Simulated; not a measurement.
An input meant for Ti(C5H4Me)2(SH)2 (C₁₂H₁₆S₂Ti) (charge 0, singlet; with a point charge).

```yaml
crystal:
  periodic: [false, false, false]
  atoms:
    - {symbol: C, position_ang: [0.500393, -0.192251, 2.329920]}
    - {symbol: C, position_ang: [1.794575, -0.332745, 3.069354]}
    - {symbol: C, position_ang: [-0.080941, 1.019047, 1.832780]}
    - {symbol: C, position_ang: [-1.339090, 0.716154, 1.247596]}
    - {symbol: C, position_ang: [-1.552687, -0.691228, 1.372431]}
    - {symbol: C, position_ang: [-0.427899, -1.240542, 2.044493]}
    - {symbol: C, position_ang: [-0.836923, 0.871033, -1.882050]}
    - {symbol: C, position_ang: [-1.192670, 2.321045, -1.743083]}
    - {symbol: C, position_ang: [0.391227, 0.373493, -2.418062]}
    - {symbol: C, position_ang: [0.353248, -1.041684, -2.415739]}
    - {symbol: C, position_ang: [-0.912251, -1.448080, -1.885723]}
    - {symbol: C, position_ang: [-1.647260, -0.270440, -1.585440]}
    - {symbol: S, position_ang: [2.120002, 1.131792, -0.026103]}
    - {symbol: S, position_ang: [1.363283, -2.464596, 0.204055]}
    - {symbol: Ti, position_ang: [0.243471, -0.372719, -0.114603]}
    - {symbol: H, position_ang: [2.260375, -1.315808, 2.864543]}
    - {symbol: H, position_ang: [1.623462, -0.250669, 4.164367]}
    - {symbol: H, position_ang: [2.512618, 0.453330, 2.768531]}
    - {symbol: H, position_ang: [0.376519, 2.014039, 1.890068]}
    - {symbol: H, position_ang: [-2.025171, 1.441519, 0.797038]}
    - {symbol: H, position_ang: [-2.431362, -1.252973, 1.035571]}
    - {symbol: H, position_ang: [-0.288546, -2.298146, 2.296674]}
    - {symbol: H, position_ang: [-2.139225, 2.463857, -1.187039]}
    - {symbol: H, position_ang: [-1.322920, 2.790392, -2.740945]}
    - {symbol: H, position_ang: [-0.386540, 2.873691, -1.217944]}
    - {symbol: H, position_ang: [1.214778, 1.000836, -2.773808]}
    - {symbol: H, position_ang: [1.147713, -1.704776, -2.774382]}
    - {symbol: H, position_ang: [-1.242607, -2.480603, -1.726200]}
    - {symbol: H, position_ang: [-2.665193, -0.232758, -1.179758]}
    - {symbol: H, position_ang: [2.741392, 0.842167, -1.203464]}
    - {symbol: H, position_ang: [1.848208, -2.722377, -1.043088]}
basis:
  gaussian: {orbitals: def2-mTZVPP, point_charges: [{charge: 2.00, position_ang: [5.403, 0.922, 0.359]}]}
magnetization: {spin_polarized: true, initial_magnetization: 0}
hamiltonian: {xc: {name: wB97M-V}, dispersion: d4}
accuracy: high
scf: {omitted_lower_state_checks: [starts]}
```

```sh
$ dft run in.yaml --threads 2 --pin off --events-out ev --progress --plain --max-ram 22528MiB --backend cuda --devices 0, --max-vram 18GiB
```

It prints (some lines left out):

```
Error: invalid value for `hamiltonian.dispersion`: no damping is tabulated for this functional; type it, or the functional that lends it
```

Task: Something in this input is off. What?

Result: The program holds no damping parameters for this pairing of functional and dispersion term, so they'd have to be typed (the functional holds VV10 already). The input was rejected before any iteration.

The run behind this (31 atoms in its input) lasted 0.05 s of wall time on one NVIDIA H100 GPU, with 2 threads of AMD EPYC 7R13. The host and GPU were shared, so the time is rough. The program was a development build.
